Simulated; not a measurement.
Program: an electronic-structure code.

The input (input.yaml):

```yaml
crystal:
  periodic: [false, false, false]
  atoms:
    - { symbol: Zr, position_ang: [-0.14553, -0.122662, -0.078375] }
    - { symbol: O, position_ang: [-0.374575, -0.122116, 1.831008] }
    - { symbol: H, position_ang: [-0.413482, -0.132184, 2.79613] }
    - { symbol: O, position_ang: [1.697375, -0.357731, -0.580151] }
    - { symbol: H, position_ang: [2.64806, -0.493965, -0.684484] }
    - { symbol: F, position_ang: [-0.779799, 1.55187, -0.788484] }
    - { symbol: F, position_ang: [-1.186349, -1.556712, -0.832444] }
basis:
  gaussian: { orbitals: def2-SVP }
hamiltonian:
  xc: pbe
md:
  timestep: 2.0
  n_steps: 25
  ensemble: nve
  temperature: 1000.0
  initial_velocities: maxwell_boltzmann
  seed: 934723
  friction: 0.01
```

Launched with:

```bash
$ dft run input.yaml --threads 1 --pin off --max-ram 2048MiB --backend cpu --events-out ev --progress --plain --runs-dir out
```

Q: What does the program answer?

A: The input was rejected before any iteration.

```
Error: invalid value for `md.friction`: only applies to ensemble: nvt_langevin or npt_langevin — drop it or switch ensemble
```

The PBE/def2-SVP dynamics run behind this (7 atoms in its input) lasted 0.02 s of wall time on one thread of Intel Xeon 6975P-C (Granite Rapids). The host was shared with other jobs. The program was a development build.
